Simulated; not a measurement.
The gradient vanishes at this geometry of [Zn(SH)]+.

```xyz
3

Zn    -0.8867    -1.0049    -0.7247
S     -0.0108     0.8401    -0.0084
H      0.8975     0.1647     0.7331
```
Charge +1, spin multiplicity 1.

Question: A frequency calculation with frozen-core CCSD(T)/def2-TZVP, restricted follows. What does it show?

Answer: Minimum. Vibrational wavenumbers (cm⁻¹): 391, 693, 2643. No other multiplicity that converged ends lower. Frozen core orbitals: 10, fewer than the noble-gas cores hold.
